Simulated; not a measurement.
Reactions of `[Li][Cl]`.

Calculated with an electronic-structure code (gas phase, PBE0-D4/def2-TZVP geometries, no zero-point term in ΔE). CBS: MP2 limit from def2 TZ/QZ plus the TZ coupled-cluster correction, frozen cores. This one scheme is used for every species, atoms too. DFT in def2-TZVPP. Open shells (•) are unrestricted, without spin–orbit coupling. Spin–orbit coupling would lower the free atoms: a little for Cl. Elements past krypton have def2 core potentials. Bonds to Br, I, Li are less sure, by a few kJ/mol each and by 10 to 20 or more in all where they break to atoms, as the def2 sets lack core-valence functions. Scalar relativity is left out up to krypton. Each species was taken in one conformer, which may not be the lowest. Close contacts that the SMILES don't draw, and that count in the energies: I···B 2.50 Å in `BCI`.

| reaction | B2PLYP (eV) | ωB97X-V (eV) |
| --- | --- | --- |
| `[Li][Cl]` → Cl• + Li• | 4.73 | 4.79 |
| `[Li][Cl]` + H₂O → `[Li][OH]` + HCl | 1.08 | 1.14 |
| `[Li][Cl]` + `BCI` → `[Li][I]` + `BCCl` | 0.37 | 0.28 |
| `[Li][Cl]` + `C[Si](C)(C)O` → `[Li][O][Si](C)(C)C` + HCl | 0.74 | 0.80 |
| `[Li][Cl]` + HI → `[Li][I]` + HCl | -0.12 | -0.13 |
| `[Li][Cl]` + H₂S → `[Li][SH]` + HCl | 0.91 | 0.91 |
| `[Li][Cl]` + `CNC` → `[Li][N](C)C` + HCl | 2.07 | 2.14 |
| `[Li][Cl]` + HBr → `[Li][Br]` + HCl | -0.13 | -0.14 |

Task: Give the CCSD(T)/CBS values in the same order. (Best estimate.)

Result: the program gave: 4.93, 1.15, 0.44, 0.74, -0.16, 0.87, 2.10, -0.14 eV.

Largest T1 diagnostic: 0.013, for `[Li][OH]`.

Wall times of runs on species here (2 to 15 atoms): PBE0-D4/def2-TZVPP single point (16 runs), 0.2 to 9 s each on 2 threads, plus one NVIDIA H100 GPU for one of the runs; PBE0-D4/def2-TZVP vibrational analysis (16 runs), 0.8 s to 3.7 min each on 2 threads, plus one NVIDIA H100 GPU for 2 of the runs. They ran on various AMD EPYC and Arm Neoverse processors (where recorded). Some hosts and some GPUs were shared with other jobs. The program was a development build.
